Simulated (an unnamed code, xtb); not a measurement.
Molecule: sum formula YOF, net charge 0, singlet state. SMILES: [Y](=[O])[F]

Atoms: Y1, O2, F3. Bonds: Y1-O2, Y1-F3.

Optimised bond lengths (Å) and angles (degrees) at several levels: GFN-FF with xtb; HF/def2-TZVP with the unnamed code; PBE0/def2-TZVP with the unnamed code.

| coordinate | GFN-FF | HF/def2-TZVP | PBE0/def2-TZVP |
|---|---|---|---|
| Y1-O2 | 1.894 | 1.807 | 1.809 |
| Y1-F3 | 2.000 | 2.057 | 2.028 |
| O2-Y1-F3 | 179.9 | 122.6 | 114.7 |
